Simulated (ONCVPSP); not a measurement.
## Scattering properties, ONCV potential for At (Z = 85)

astatine (At), optimised norm-conserving Vanderbilt (ONCV), made with ONCVPSP 4.0.1 (PBE, scalar-relativistic). Core [Kr] 4d10 4f14, reference 5s2 5p6 5d10 6s2 6p2 (charge +3). Waves: 5s+6s: rc 1.30 bohr, ncon 4, nbas 7, qcut 8 1/bohr, 2 projectors; 5p+6p: rc 1.35 bohr, ncon 5, nbas 9, qcut 10.4 1/bohr, 2 projectors; 5d: rc 1.15 bohr, ncon 5, nbas 10, qcut 7.5 1/bohr, 2 projectors, debl 0.4 Ha. Local part: polynomial inside 0.80 bohr (lpopt 3, dvloc0 0 Ha). Core correction: Teter function, fcfact 5.5, rcfact 1.15.

In the d channel the program set the typed energies aside and used -2.558, 0.250 Ha.

The phase is arctan(r·R′/R) of the radial function R(r), unwrapped; energies in Ha, scanned from -9 to 5 Ha. A pole is an energy at which the radial function vanishes at the test radius. The pseudo phase is shifted by a multiple of π to meet the all-electron one at the reference energy, and phase errors are pseudo minus all-electron; the curves can meet again beyond the range given. Levels narrower than the energy grid can be missing from the lists of poles.

Question: For each channel, where are the poles, and over which energies does the pseudopotential scatter like the atom?

Answer:

```json
{"channel": "s", "radius (bohr)": "1.32", "reference energy (Ha)": "-1.74", "poles, all-electron": "-7.38", "poles, pseudo": "-7.38, 1.96", "unbroken range about the reference energy with phases within 0.05 rad": "below 1.5", "phase error 1 Ha above the reference energy (rad)": "-0.002"}
{"channel": "p", "radius (bohr)": "1.37", "reference energy (Ha)": "-1.19", "poles, all-electron": "-4.51", "poles, pseudo": "-4.51", "unbroken range about the reference energy with phases within 0.05 rad": "the whole range", "phase error 1 Ha above the reference energy (rad)": "-0.000"}
{"channel": "d", "radius (bohr)": "1.17", "reference energy (Ha)": "-2.56", "poles, all-electron": "1.54", "poles, pseudo": "1.54", "unbroken range about the reference energy with phases within 0.05 rad": "the whole range", "phase error 1 Ha above the reference energy (rad)": "-0.000"}
```

Note: no bound ghost flagged; GHOST(+) flagged for s at 52.1 eV.

Phases in the s channel:

| E (Ha) | all-electron | pseudo |
| --- | --- | --- |
| -8.96 | 0.471 | 0.470 |
| -8.24 | -1.149 | -1.149 |
| -7.52 | -1.538 | -1.538 |
| -6.80 | -1.663 | -1.663 |
| -6.08 | -1.736 | -1.736 |
| -5.36 | -1.794 | -1.794 |
| -4.64 | -1.853 | -1.853 |
| -3.92 | -1.921 | -1.921 |
| -3.20 | -2.010 | -2.010 |
| -2.48 | -2.143 | -2.143 |
| -1.76 | -2.363 | -2.363 |
| -1.04 | -2.759 | -2.759 |
| -0.32 | -3.352 | -3.358 |
| 0.40 | -3.865 | -3.879 |
| 1.12 | -4.161 | -4.188 |
| 1.84 | -4.328 | -4.460 |
| 2.56 | -4.431 | -7.525 |
| 3.28 | -4.501 | -7.621 |
| 4.00 | -4.551 | -7.678 |
| 4.72 | -4.590 | -7.720 |

Run time: the ONCVPSP run behind this took 5 s (wall time) on one thread (processor not recorded).
